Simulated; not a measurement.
Nudged elastic band run: BH₅O₃

Input:

```yaml
crystal:
  periodic: [false, false, false]
  atoms:
    - { symbol: B, position_ang: [-0.016663, -0.520692, -0.123022] }
    - { symbol: H, position_ang: [-0.297094, -1.45107, 0.601093] }
    - { symbol: O, position_ang: [1.273037, -0.178258, -0.385266] }
    - { symbol: H, position_ang: [1.895361, -0.739806, 0.084194] }
    - { symbol: O, position_ang: [-0.976293, 0.200406, -0.766426] }
    - { symbol: H, position_ang: [-1.860204, -0.114978, -0.560676] }
    - { symbol: O, position_ang: [0.042768, 1.705929, 1.555852] }
    - { symbol: H, position_ang: [-0.566443, 1.806598, 0.813601] }
    - { symbol: H, position_ang: [0.888231, 1.623869, 1.097249] }
basis:
  gaussian: { orbitals: def2-SVP }
hamiltonian:
  xc: pbe0
  dispersion: d4
neb:
  order_check: false
  images: 5
  f_tol: 0.03
  max_iterations: 60
  final_atoms:
    - { symbol: B, position_ang: [-0.02054875, 0.49119135, -0.40585162] }
    - { symbol: H, position_ang: [-0.17552947, -0.31253695, 3.36718942] }
    - { symbol: O, position_ang: [1.24330534, 0.1178207, -0.79196451] }
    - { symbol: H, position_ang: [1.28691476, -0.53271898, -1.49649703] }
    - { symbol: O, position_ang: [-1.17875508, 0.01711503, -0.94823502] }
    - { symbol: H, position_ang: [-1.06638575, -0.63419175, -1.64310027] }
    - { symbol: O, position_ang: [-0.14296911, 1.40478032, 0.59567842] }
    - { symbol: H, position_ang: [0.72135034, 1.68731339, 0.90903877] }
    - { symbol: H, position_ang: [-0.28468228, 0.0932249, 2.73034084] }
  initial_path:
    images:
      - { positions_ang: [[-0.016663, -0.520692, -0.123022], [-0.297094, -1.45107, 0.601093], [1.273037, -0.178258, -0.385266], [1.895361, -0.739806, 0.084194], [-0.976293, 0.200406, -0.766426], [-1.860204, -0.114978, -0.560676], [0.042768, 1.705929, 1.555852], [-0.566443, 1.806598, 0.813601], [0.888231, 1.623869, 1.097249]] }
      - { positions_ang: [[0.0045727, -0.34136802, -0.08852987], [-0.30042457, -0.9887199, 0.89305461], [1.31398241, -0.12724966, -0.39956282], [1.82151711, -0.82159376, -0.1351812], [-0.97671177, 0.17834719, -0.83799344], [-1.76161729, -0.30572095, -0.69047598], [0.05550319, 1.6703155, 1.24699493], [-0.29209804, 1.72179403, 1.08334686], [0.51797626, 1.34619358, 1.24494591]] }
      - { positions_ang: [[0.0258084, -0.16204404, -0.05403774], [-0.30375513, -0.52636981, 1.18501623], [1.35492783, -0.07624133, -0.41385963], [1.74767322, -0.90338152, -0.35455641], [-0.97713054, 0.15628837, -0.90956089], [-1.66303058, -0.49646389, -0.82027595], [0.06823838, 1.63470199, 0.93813786], [-0.01775308, 1.63699006, 1.35309271], [0.14772151, 1.06851815, 1.39264283]] }
      - { positions_ang: [[0.0470441, 0.01727994, -0.01954561], [-0.3070857, -0.06401971, 1.47697784], [1.39587324, -0.02523299, -0.42815645], [1.67382933, -0.98516928, -0.57393161], [-0.97754932, 0.13422956, -0.98112833], [-1.56444388, -0.68720684, -0.95007593], [0.08097358, 1.59908849, 0.62928078], [0.25659188, 1.55218609, 1.62283857], [-0.22253323, 0.79084273, 1.54033974]] }
      - { positions_ang: [[0.02451315, 0.17525041, -0.14831428], [-0.26323362, -0.14685879, 2.10704837], [1.34501727, 0.02245157, -0.5494258], [1.5448578, -0.83435251, -0.88145342], [-1.0446179, 0.09519138, -0.9701639], [-1.3984245, -0.66953514, -1.18108404], [0.00632601, 1.5343191, 0.61808], [0.41151137, 1.59722852, 1.3849053], [-0.24324958, 0.55830345, 1.93700677]] }
      - { positions_ang: [[0.0019822, 0.33322088, -0.27708295], [-0.21938154, -0.22969787, 2.7371189], [1.29416131, 0.07013614, -0.67069515], [1.41588628, -0.68353574, -1.18897522], [-1.11168649, 0.05615321, -0.95919946], [-1.23240512, -0.65186345, -1.41209216], [-0.06832155, 1.46954971, 0.60687921], [0.56643085, 1.64227096, 1.14697203], [-0.26396593, 0.32576418, 2.33367381]] }
      - { positions_ang: [[-0.02054875, 0.49119135, -0.40585162], [-0.17552947, -0.31253695, 3.36718942], [1.24330534, 0.1178207, -0.79196451], [1.28691476, -0.53271898, -1.49649703], [-1.17875508, 0.01711503, -0.94823502], [-1.06638575, -0.63419175, -1.64310027], [-0.14296911, 1.40478032, 0.59567842], [0.72135034, 1.68731339, 0.90903877], [-0.28468228, 0.0932249, 2.73034084]] }
```

Command:

```bash
$ dft run input.yaml --threads 2 --pin off --max-ram 3072MiB --backend cpu --events-out ev --progress --plain --runs-dir out
```

Output, in part (warnings, iteration lines):

```
NEB end point (image 0): max|allowed force component| = 2.507e-2 eV/Å (the criterion of neb.relax_end_points is 1.000e-2)
NEB end point (image 6): max|allowed force component| = 2.763e-2 eV/Å (the criterion of neb.relax_end_points is 1.000e-2)
NEB iter   1: max|band force component| = 2.933e2 eV/Å  barrier→ = 64.6553 eV  barrier← = 65.4385 eV  Δτ_max = 0.2000 Å  (175 SCF iters)
NEB iter   2: max|band force component| = 2.159e2 eV/Å  barrier→ = 43.6484 eV  barrier← = 44.4315 eV  Δτ_max = 0.2000 Å  (165 SCF iters)
NEB iter   3: max|band force component| = 7.815e1 eV/Å  barrier→ = 16.4303 eV  barrier← = 17.2135 eV  Δτ_max = 0.2000 Å  (158 SCF iters)
NEB iter   4: max|band force component| = 4.692e1 eV/Å  barrier→ = 10.6200 eV  barrier← = 11.4031 eV  Δτ_max = 0.2000 Å  (153 SCF iters)
NEB iter   5: max|band force component| = 3.418e1 eV/Å  barrier→ = 5.8340 eV  barrier← = 6.6172 eV  Δτ_max = 0.1939 Å  (148 SCF iters)
NEB iter   6: max|band force component| = 1.821e1 eV/Å  barrier→ = 3.5443 eV  barrier← = 4.3274 eV  Δτ_max = 0.1964 Å  (154 SCF iters)
NEB iter   7: max|band force component| = 9.293e0 eV/Å  barrier→ = 3.0598 eV  barrier← = 3.8429 eV  Δτ_max = 0.0965 Å  (155 SCF iters)
NEB iter   8: max|band force component| = 9.278e0 eV/Å  barrier→ = 2.3330 eV  barrier← = 3.1162 eV  Δτ_max = 0.1056 Å  (147 SCF iters)
NEB iter   9: max|band force component| = 5.831e0 eV/Å  barrier→ = 1.8579 eV  barrier← = 2.6411 eV  Δτ_max = 0.1008 Å  (144 SCF iters)
NEB iter  10: max|band force component| = 2.730e0 eV/Å  barrier→ = 1.5442 eV  barrier← = 2.3274 eV  Δτ_max = 0.2000 Å  (142 SCF iters)
NEB iter  11: max|band force component| = 1.849e0 eV/Å  barrier→ = 1.4482 eV  barrier← = 2.2314 eV  Δτ_max = 0.1948 Å  (167 SCF iters)
NEB iter  12: max|band force component| = 1.370e0 eV/Å  barrier→ = 1.2608 eV  barrier← = 2.0440 eV  Δτ_max = 0.2000 Å  (160 SCF iters)
NEB iter  13: max|band force component| = 1.642e0 eV/Å  barrier→ = 1.0382 eV  barrier← = 1.8214 eV  Δτ_max = 0.1003 Å  (141 SCF iters)
NEB iter  14: max|band force component| = 1.661e0 eV/Å  barrier→ = 0.8657 eV  barrier← = 1.6488 eV  Δτ_max = 0.1001 Å  (140 SCF iters)
NEB iter  15: max|band force component| = 6.633e-1 eV/Å  barrier→ = 0.7103 eV  barrier← = 1.4935 eV  Δτ_max = 0.1996 Å  (139 SCF iters)
NEB iter  16: max|band force component| = 1.998e0 eV/Å  barrier→ = 0.8484 eV  barrier← = 1.6315 eV  Δτ_max = 0.1018 Å  (134 SCF iters)
NEB iter  17: max|band force component| = 1.651e0 eV/Å  barrier→ = 0.6105 eV  barrier← = 1.3937 eV  Δτ_max = 0.0997 Å  (144 SCF iters)
NEB iter  18: max|band force component| = 1.089e0 eV/Å  barrier→ = 0.6750 eV  barrier← = 1.4581 eV  Δτ_max = 0.1000 Å  (132 SCF iters)
NEB iter  19: max|band force component| = 2.707e0 eV/Å  barrier→ = 0.7421 eV  barrier← = 1.5252 eV  Δτ_max = 0.0502 Å  (135 SCF iters)
NEB iter  20: max|band force component| = 7.440e-1 eV/Å  barrier→ = 0.6987 eV  barrier← = 1.4819 eV  Δτ_max = 0.1003 Å  (138 SCF iters)
NEB iter  21: max|band force component| = 1.051e0 eV/Å  barrier→ = 0.5430 eV  barrier← = 1.3262 eV  Δτ_max = 0.1965 Å  (134 SCF iters)
NEB iter  22: max|band force component| = 1.134e0 eV/Å  barrier→ = 0.3238 eV  barrier← = 1.1069 eV  Δτ_max = 0.0998 Å  (158 SCF iters)
NEB iter  23: max|band force component| = 9.206e-1 eV/Å  barrier→ = 0.2421 eV  barrier← = 1.0253 eV  Δτ_max = 0.0997 Å  (144 SCF iters)
NEB iter  24: max|band force component| = 7.260e-1 eV/Å  barrier→ = 0.2277 eV  barrier← = 1.0109 eV  Δτ_max = 0.0998 Å  (142 SCF iters)
NEB iter  25: max|band force component| = 6.294e-1 eV/Å  barrier→ = 0.2235 eV  barrier← = 1.0067 eV  Δτ_max = 0.1006 Å  (143 SCF iters)
NEB iter  26: max|band force component| = 1.727e0 eV/Å  barrier→ = 0.2240 eV  barrier← = 1.0071 eV  CI = image 3  Δτ_max = 0.1007 Å  (145 SCF iters)
NEB iter  27: max|band force component| = 1.926e0 eV/Å  barrier→ = 0.3080 eV  barrier← = 1.0911 eV  CI = image 3  Δτ_max = 0.2000 Å  (136 SCF iters)
NEB iter  28: max|band force component| = 2.061e0 eV/Å  barrier→ = 0.2920 eV  barrier← = 1.0751 eV  CI = image 3  Δτ_max = 0.1969 Å  (143 SCF iters)
NEB iter  29: max|band force component| = 2.224e0 eV/Å  barrier→ = 0.8098 eV  barrier← = 1.5929 eV  CI = image 3  Δτ_max = 0.1960 Å  (144 SCF iters)
NEB iter  30: max|band force component| = 1.440e0 eV/Å  barrier→ = 0.4089 eV  barrier← = 1.1921 eV  CI = image 3  Δτ_max = 0.1982 Å  (143 SCF iters)
NEB iter  31: max|band force component| = 1.496e0 eV/Å  barrier→ = 0.5377 eV  barrier← = 1.3208 eV  CI = image 3  Δτ_max = 0.2000 Å  (142 SCF iters)
NEB iter  32: max|band force component| = 2.442e0 eV/Å  barrier→ = 0.6191 eV  barrier← = 1.4023 eV  CI = image 3  Δτ_max = 0.1971 Å  (142 SCF iters)
NEB iter  33: max|band force component| = 2.716e0 eV/Å  barrier→ = 0.8435 eV  barrier← = 1.6266 eV  CI = image 3  Δτ_max = 0.2000 Å  (142 SCF iters)
NEB iter  34: max|band force component| = 2.967e0 eV/Å  barrier→ = 0.7754 eV  barrier← = 1.5586 eV  CI = image 3  Δτ_max = 0.2000 Å  (139 SCF iters)
NEB iter  35: max|band force component| = 3.513e0 eV/Å  barrier→ = 0.5856 eV  barrier← = 1.3687 eV  CI = image 2  Δτ_max = 0.1996 Å  (151 SCF iters)
NEB iter  36: max|band force component| = 2.170e0 eV/Å  barrier→ = 0.9673 eV  barrier← = 1.7505 eV  CI = image 2  Δτ_max = 0.2000 Å  (159 SCF iters)
NEB iter  37: max|band force component| = 1.419e0 eV/Å  barrier→ = 1.2304 eV  barrier← = 2.0136 eV  CI = image 2  Δτ_max = 0.2000 Å  (157 SCF iters)
NEB iter  38: max|band force component| = 1.571e0 eV/Å  barrier→ = 1.4991 eV  barrier← = 2.2822 eV  CI = image 2  Δτ_max = 0.1006 Å  (151 SCF iters)
NEB iter  39: max|band force component| = 1.310e0 eV/Å  barrier→ = 1.5678 eV  barrier← = 2.3509 eV  CI = image 2  Δτ_max = 0.0998 Å  (143 SCF iters)
NEB iter  40: max|band force component| = 7.651e-1 eV/Å  barrier→ = 1.4766 eV  barrier← = 2.2597 eV  CI = image 2  Δτ_max = 0.1000 Å  (145 SCF iters)
NEB iter  41: max|band force component| = 4.583e-1 eV/Å  barrier→ = 1.4302 eV  barrier← = 2.2133 eV  CI = image 2  Δτ_max = 0.0998 Å  (145 SCF iters)
NEB iter  42: max|band force component| = 4.495e-1 eV/Å  barrier→ = 1.3886 eV  barrier← = 2.1717 eV  CI = image 2  Δτ_max = 0.0499 Å  (144 SCF iters)
NEB iter  43: max|band force component| = 3.526e-1 eV/Å  barrier→ = 1.3904 eV  barrier← = 2.1736 eV  CI = image 2  Δτ_max = 0.1003 Å  (146 SCF iters)
NEB iter  44: max|band force component| = 2.291e-1 eV/Å  barrier→ = 1.3788 eV  barrier← = 2.1619 eV  CI = image 2  Δτ_max = 0.0986 Å  (145 SCF iters)
NEB iter  45: max|band force component| = 3.664e-1 eV/Å  barrier→ = 1.3523 eV  barrier← = 2.1355 eV  CI = image 2  Δτ_max = 0.0501 Å  (148 SCF iters)
NEB iter  46: max|band force component| = 2.496e-1 eV/Å  barrier→ = 1.3487 eV  barrier← = 2.1319 eV  CI = image 2  Δτ_max = 0.0500 Å  (145 SCF iters)
NEB iter  47: max|band force component| = 3.157e-1 eV/Å  barrier→ = 1.3453 eV  barrier← = 2.1285 eV  CI = image 2  Δτ_max = 0.0503 Å  (147 SCF iters)
NEB iter  48: max|band force component| = 2.144e-1 eV/Å  barrier→ = 1.3436 eV  barrier← = 2.1268 eV  CI = image 2  Δτ_max = 0.0985 Å  (151 SCF iters)
NEB iter  49: max|band force component| = 1.891e-1 eV/Å  barrier→ = 1.3422 eV  barrier← = 2.1253 eV  CI = image 2  Δτ_max = 0.0975 Å  (140 SCF iters)
NEB iter  50: max|band force component| = 1.747e-1 eV/Å  barrier→ = 1.3415 eV  barrier← = 2.1246 eV  CI = image 2  Δτ_max = 0.1038 Å  (138 SCF iters)
NEB iter  51: max|band force component| = 9.287e-2 eV/Å  barrier→ = 1.3409 eV  barrier← = 2.1241 eV  CI = image 2  Δτ_max = 0.1036 Å  (147 SCF iters)
NEB iter  52: max|band force component| = 1.388e-1 eV/Å  barrier→ = 1.3404 eV  barrier← = 2.1236 eV  CI = image 2  Δτ_max = 0.0502 Å  (146 SCF iters)
NEB iter  53: max|band force component| = 2.871e-1 eV/Å  barrier→ = 1.3401 eV  barrier← = 2.1232 eV  CI = image 2  Δτ_max = 0.0251 Å  (149 SCF iters)
NEB iter  54: max|band force component| = 1.766e-1 eV/Å  barrier→ = 1.3395 eV  barrier← = 2.1227 eV  CI = image 2  Δτ_max = 0.0250 Å  (151 SCF iters)
NEB iter  55: max|band force component| = 6.782e-2 eV/Å  barrier→ = 1.3389 eV  barrier← = 2.1221 eV  CI = image 2  Δτ_max = 0.0500 Å  (136 SCF iters)
NEB iter  56: max|band force component| = 4.719e-2 eV/Å  barrier→ = 1.3384 eV  barrier← = 2.1215 eV  CI = image 2  Δτ_max = 0.0499 Å  (141 SCF iters)
NEB iter  57: max|band force component| = 3.397e-2 eV/Å  barrier→ = 1.3378 eV  barrier← = 2.1210 eV  CI = image 2  Δτ_max = 0.0499 Å  (135 SCF iters)
NEB iter  58: max|band force component| = 3.878e-2 eV/Å  barrier→ = 1.3370 eV  barrier← = 2.1202 eV  CI = image 2  Δτ_max = 0.0250 Å  (132 SCF iters)
NEB iter  59: max|band force component| = 4.100e-2 eV/Å  barrier→ = 1.3358 eV  barrier← = 2.1189 eV  CI = image 2  Δτ_max = 0.0125 Å  (127 SCF iters)
NEB iter  60: max|band force component| = 3.881e-2 eV/Å  barrier→ = 1.3350 eV  barrier← = 2.1181 eV  CI = image 2  Δτ_max = 0.0125 Å  (136 SCF iters)
Error: NEB band did not converge after 60 iterations: max|band force component| = 3.88e-2 eV/Å (threshold 3.0e-2); raise `neb.max_iterations` in a new run, which can start from the last band evaluated (`neb.initial_path`, with `crystal.atoms` and `neb.final_atoms` set to its first and last images), …
```

It did not converge within its limit. The band didn't meet its force threshold, so its energies are provisional: the largest band force was still 0.04 eV/Å, and over the last iterations the top stayed at 1.34 eV. Neighbouring images lie up to 2.0 Å apart, so the band is torn or far too coarse. Inner images lie below an end point, which means an intermediate or an end that isn't the lowest structure nearby. The orbitals stay closed-shell, which can raise the energy where a bond breaks towards radicals; this wasn't checked here.

Final band (atoms are numbered from 1 in the order of the input):

```json
{"image": "0", "path coordinate (Å)": "0.00", "energy (kcal/mol)": "0.0", "B1–H2 (Å)": "1.21", "O7–H9 (Å)": "0.97", "B1–O7 (Å)": "2.79"}
{"image": "1", "path coordinate (Å)": "1.96", "energy (kcal/mol)": "2.0", "B1–H2 (Å)": "1.21", "O7–H9 (Å)": "0.96", "B1–O7 (Å)": "2.67"}
{"image": "2", "path coordinate (Å)": "3.91", "energy (kcal/mol)": "30.8", "B1–H2 (Å)": "1.45", "O7–H9 (Å)": "1.22", "B1–O7 (Å)": "1.59"}
{"image": "3", "path coordinate (Å)": "5.71", "energy (kcal/mol)": "-17.3", "B1–H2 (Å)": "2.97", "O7–H9 (Å)": "2.51", "B1–O7 (Å)": "1.38"}
{"image": "4", "path coordinate (Å)": "7.50", "energy (kcal/mol)": "-21.0", "B1–H2 (Å)": "2.71", "O7–H9 (Å)": "3.25", "B1–O7 (Å)": "1.36"}
{"image": "5", "path coordinate (Å)": "9.30", "energy (kcal/mol)": "-17.3", "B1–H2 (Å)": "3.09", "O7–H9 (Å)": "2.87", "B1–O7 (Å)": "1.36"}
{"image": "6", "path coordinate (Å)": "11.10", "energy (kcal/mol)": "-18.1", "B1–H2 (Å)": "3.86", "O7–H9 (Å)": "2.51", "B1–O7 (Å)": "1.36"}
```

Time of the run: 6.7 min on 2 threads of Arm Neoverse V1 (shared host), peak memory 0.16 GiB.
